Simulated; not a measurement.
Species: the niobium ion Nb4+. Configuration: [Kr] 4d1.

Method: scalar-relativistic Kohn-Sham, PBEsol, spin-polarised, spherical densities, point nucleus; open shells are filled with parallel spins first (spin-orbit coupling, left out, can overturn this in heavy ions); computed with a radial shooting solver on a logarithmic mesh with Libxc functionals.

Energy parts (eV):
total: -103797.395
kinetic: 106870.618
electron-nucleus: -248413.277
Hartree: 40879.368
exchange-correlation: -3134.104

Orbitals (lengths in bohr, moments of r in powers of bohr):
| orbital | occ. | eigenvalue (eV) | <r^2> |
|---|---|---|---|
| 1s up | 1 | -18843.40 | 0.001759 |
| 1s down | 1 | -18843.40 | 0.001759 |
| 2s up | 1 | -2676.753 | 0.02947 |
| 2s down | 1 | -2676.619 | 0.02947 |
| 2p up | 3 | -2395.636 | 0.02320 |
| 2p down | 3 | -2395.536 | 0.02320 |
| 3s up | 1 | -485.3544 | 0.2253 |
| 3s down | 1 | -485.2765 | 0.2253 |
| 3p up | 3 | -393.4993 | 0.2315 |
| 3p down | 3 | -393.4123 | 0.2315 |
| 3d up | 5 | -243.3051 | 0.2258 |
| 3d down | 5 | -243.1741 | 0.2257 |
| 4s up | 1 | -103.7641 | 1.460 |
| 4s down | 1 | -102.9754 | 1.453 |
| 4p up | 3 | -79.1419 | 1.783 |
| 4p down | 3 | -78.2620 | 1.775 |
| 4d up | 1 | -43.8383 | 2.976 |
| 4d down | 0 | -42.8456 | 2.979 |

The highest occupied level is 4d up at -43.838 eV. For comparison, the ionisation energy in NIST's Atomic Spectra Database is 50.573 eV (measured). In exact Kohn-Sham theory the highest level is minus the ionisation energy, but local and semilocal functionals leave it too shallow, through self-interaction and a potential that decays too fast; potentials with the right tail come closer.

Run time: the calculation behind this needed 0.26 s on one thread (processor not recorded).
